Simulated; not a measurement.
Reactions of `CB(F)C[SiH3]`.

Program: an electronic-structure code. Geometries: PBE0-D4/def2-TZVP. ΔE: electronic, gas phase. CBS: MP2 limit from def2 TZ/QZ plus the TZ coupled-cluster correction, frozen cores. This one scheme is used for every species. Functionals use def2-TZVPP. Triplets are unrestricted, without spin–orbit coupling. def2 core potentials past Kr. For Ga, I, W outer-core shells are correlated without core-valence functions, which leaves a few kJ/mol of doubt a bond. Scalar relativity is left out up to krypton. One conformer a species, not always the lowest.

```tsv
reaction	HF/CBS(def2) (kJ/mol)	PBE0-D4 (kJ/mol)	B2PLYP (kJ/mol)	CCSD(T)/CBS(def2) (kJ/mol)
`CB(F)C[SiH3]` → `CB(F)[SiH3]` + `[CH2]` (triplet)	378	518	513	524
`CB(F)C[SiH3]` + CH₃OH → `COB(C)F` + `C[SiH3]`	-137	-121	-130	-124
`CB(F)C[SiH3]` + `CCl` → `CB(F)CCl` + `C[SiH3]`	16	17	15	17
`CB(F)C[SiH3]` + BH₃ → `BB(C)C[SiH3]` + H–F	192	151	170	157
`CB(F)C[SiH3]` + `C=NCS` → `C=NCS[SiH3]` + `CB(C)F`	-48	-52	-50	-50
`CB(F)C[SiH3]` + `[SH][GaH2]` → `[SiH3]C[S][GaH2]` + `CBF`	88	84	84	80
`CB(F)C[SiH3]` + HI → `CB(F)CI` + SiH₄	47	50	45	42
`CB(F)C[SiH3]` + `[Cl][GaH2]` → `[CH3][GaH][Cl]` + `FBC[SiH3]`	17	17	12	10
`CB(F)C[SiH3]` + `[O]=[W]([OH])([OH])=[S]` → `C[O][W](=[O])([OH])=[S]` + `FBC[SiH3]`	83	99	91	97
`CB(F)C[SiH3]` + `BC` → `CBB(C)F` + `C[SiH3]`	46	42	44	46
```

Largest T1 diagnostic: 0.023, for `[O]=[W]([OH])([OH])=[S]`.

Wall-clock times of runs on species here (2 to 15 atoms): PBE0-D4/def2-TZVPP single point (27 runs), 0.15 to 6 s each; PBE0-D4/def2-TZVP vibrational analysis (23 runs), 1.2 s to 4.3 min each. They ran on 2 to 4 threads of various AMD EPYC, Arm Neoverse and Intel Xeon processors (where recorded). Some hosts were shared with other jobs. The program was a development build.
